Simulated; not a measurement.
`CO[SiH](F)CC[SiH2]F` + `[OH][GeH3]` → `CO[SiH](F)[O][GeH3]` + `CC[SiH2]F`  (ligand exchange at the Si–C bond)

Calculated with an electronic-structure code (gas phase, PBE0-D4/def2-TZVP geometries, no zero-point term in ΔE). CCSD(T)/CBS adds triple-zeta CCSD(T) − MP2 to the extrapolated MP2 energy (def2 sets, frozen cores). This one scheme is used for every species. DFT in def2-TZVPP. B3LYP here is the variant with VWN-RPA as its local correlation; programs differ in this. HSE06 is defined as in plane-wave codes. For Ge outer-core shells are correlated without core-valence functions, which leaves a few kJ/mol of doubt a bond. Scalar relativity is left out up to krypton. Each species was taken in one conformer, which may not be the lowest.

`CO[SiH](F)CC[SiH2]F`:

```xyz
18

C    -2.726    0.323    0.450
O    -1.428    0.030   -0.017
Si   -0.517    0.962   -0.991
F    -0.222    2.364   -0.271
C     1.079    0.068   -1.273
C     1.966   -0.127   -0.034
Si    1.316   -1.245    1.316
F     0.691   -2.565    0.652
H    -3.146   -0.587    0.880
H    -2.697    1.098    1.222
H    -3.378    0.659   -0.364
H    -1.250    1.298   -2.238
H     0.829   -0.901   -1.721
H     1.628    0.622   -2.044
H     2.194    0.838    0.434
H     2.934   -0.543   -0.337
H     2.451   -1.680    2.173
H     0.276   -0.615    2.163
```

`[OH][GeH3]`:

Z-matrix (Å, degrees):
```
Ge
O 1 1.783
H 1 1.531 2 104.3
H 1 1.541 2 109.9 3 119.6
H 1 1.541 2 109.9 3 -119.6
H 2 0.959 1 112.7 3 180.0
```

`CO[SiH](F)[O][GeH3]`:

Cartesian coordinates in Å:
```
C -1.038 2.076 -0.043
O -0.635 0.724 -0.055
Si 0.512 0.090 -1.020
F 1.838 0.962 -0.863
O 0.769 -1.425 -0.556
Ge 0.512 -2.295 0.982
H -0.203 2.736 0.210
H -1.447 2.379 -1.013
H -1.818 2.191 0.712
H 0.149 0.147 -2.447
H 1.038 -1.425 2.133
H -0.991 -2.569 1.122
H 1.315 -3.591 0.837
```

`CC[SiH2]F`:

```xyz
11

C     0.100   -1.391   -0.271
C    -0.426    0.011   -0.571
Si    0.201    1.318    0.594
F    -0.241    0.949    2.093
H    -0.190   -1.717    0.730
H    -0.287   -2.124   -0.982
H     1.192   -1.427   -0.323
H    -0.145    0.321   -1.585
H    -1.521    0.027   -0.546
H     1.686    1.383    0.582
H    -0.370    2.652    0.279
```

**Question.** Is it downhill or uphill in electronic energy at CCSD(T)/CBS, and by how much? (Best estimate.)

**Answer.** The program gave: Downhill: ΔE = -1.48 eV.

**Question.** What do these levels give: PBE-D4, B3LYP-D4, r2SCAN0-D4, revPBE, HSE06, CCSD/CBS(def2)? (An estimate is asked.)

**Answer.** The program gave: PBE-D4 -1.29, B3LYP-D4 -1.45, r2SCAN0-D4 -1.49, revPBE -1.36, HSE06 -1.41, CCSD/CBS(def2) -1.52 eV.

Largest T1 diagnostic among the species: 0.012.

At CCSD(T), def2-SVP lies +0.06 eV from the extrapolated value and def2-TZVPP −0.01 eV. From PBE to PBE0 (25 % exact exchange), in def2-TZVPP and without D4, ΔE moves by −0.07 eV.

Wall times of runs on species here (6 to 18 atoms): PBE0-D4/def2-TZVPP single point (4 runs), 0.4 to 17 s each on 2 to 4 threads, plus one NVIDIA H100 GPU for 2 of the runs; PBE-D4/def2-TZVPP single point (4 runs), 0.4 to 14 s each on 2 to 4 threads, plus one NVIDIA H100 GPU for 2 of the runs; CCSD(T)/def2-SVP single point (4 runs), 0.45 to 19 s each on 2 to 4 threads, plus one NVIDIA H100 GPU for 2 of the runs; r2SCAN0-D4/def2-TZVPP single point (4 runs), 0.7 to 22 s each on 2 to 4 threads, plus one NVIDIA H100 GPU for 2 of the runs; PBE0-D4/def2-TZVP relaxation (4 runs), 2.2 to 68 s each on 2 to 4 threads, plus one NVIDIA H100 GPU for 3 of the runs; PBE0-D4/def2-TZVP vibrational analysis (3 runs), 11 s to 1.9 min each on 2 to 4 threads, plus one NVIDIA H100 GPU for 2 of the runs. They ran on AMD EPYC 7R13 or Intel Xeon 6975P-C (where recorded). Some hosts and some GPUs were shared, and the program was a development build.
